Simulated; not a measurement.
`[F][AlH][SiH2]Cl` + `C[NH][AlH2]` → `C[NH][AlH][F]` + `[AlH2][SiH2]Cl`  (redistribution)

Program: an electronic-structure code. Geometries: PBE0-D4/def2-TZVP. ΔE: electronic, gas phase. CCSD(T)/CBS adds triple-zeta CCSD(T) − MP2 to the extrapolated MP2 energy (def2 sets, frozen cores). Functionals use def2-TZVPP. HSE06 is defined as in plane-wave codes. One conformer a species, not always the lowest.

`[F][AlH][SiH2]Cl`:

```xyz
7

F    -1.364   -1.625   -1.584
Al   -1.235   -0.261   -0.662
Si    0.933    0.095    0.434
Cl    0.810    1.855    1.523
H    -2.499    0.680   -0.567
H     1.297   -0.990    1.384
H     2.059    0.247   -0.527
```

`C[NH][AlH2]`:

```xyz
9

C    -0.324   -0.709   -1.012
N     0.542    0.030   -0.119
Al    0.118    0.894    1.363
H    -0.044   -1.767   -1.084
H    -0.325   -0.295   -2.028
H    -1.353   -0.670   -0.646
H     1.503    0.018   -0.430
H     1.287    1.619    2.148
H    -1.403    0.880    1.807
```

`C[NH][AlH][F]`:

Cartesian coordinates in Å:
```
C 0.913 -0.104 0.903
N -0.403 0.162 0.361
Al -0.906 0.039 -1.319
F -2.476 0.399 -1.683
H 0.904 -0.917 1.638
H 1.594 -0.404 0.101
H 1.351 0.778 1.384
H -1.061 0.445 1.072
H 0.085 -0.398 -2.457
```

`[AlH2][SiH2]Cl`:

Z-matrix (Å, degrees):
```
Si
Cl 1 2.088
Al 1 2.457 2 101.6
H 1 1.488 2 106.6 3 -122.7
H 1 1.488 2 106.6 3 122.7
H 3 1.586 1 119.6 2 87.5
H 3 1.586 1 119.7 2 -88.0
```

| level | ΔE (kJ/mol) |
| --- | --- |
| LDA (SPW92) | 6.6 |
| r2SCANh-D4 | 3.0 |
| HSE06-D4 | 3.2 |
| r2SCAN | 3.6 |

Q: What does CCSD(T)/CBS give? (Best estimate.)

A: the program gave: +2.9 kJ/mol. The listed levels differ from it by 3.7, 0.1, 0.3, 0.7 kJ/mol.

Largest T1 diagnostic among the species: 0.012.

Leaving LDA and LC-ωPBE aside and taking each functional with its dispersion term where it has one, the values, not all of them listed here, spread over 4.0 kJ/mol, from r2SCAN0-D4 to BLYP-D4. From BLYP to BHLYP (50 % exact exchange), in def2-TZVPP and without D4, ΔE moves by −3.8 kJ/mol.

CCSD(T)/CBS has its own doubt, a few kJ/mol and more with outer-core shells, so smaller differences from it don't rank the levels.

Wall-clock times of runs on species here (7 to 9 atoms): BLYP-D4/def2-TZVPP single point (4 runs), 1.6 to 2.3 s each; PBE0-D4/def2-TZVPP single point (4 runs), 2.3 to 3 s each; HSE06-D4/def2-TZVPP single point, 2.8 s; r2SCANh-D4/def2-TZVPP single point (4 runs), 3.9 to 6.5 s each; CCSD(T)/def2-TZVPP single point (4 runs), 20 to 84 s each; PBE0-D4/def2-TZVP vibrational analysis (4 runs), 58 s to 2.2 min each. They ran on 2 threads of Arm Neoverse V1 or Intel Xeon 6975P-C (where recorded). Some hosts were shared, and the program was a development build.
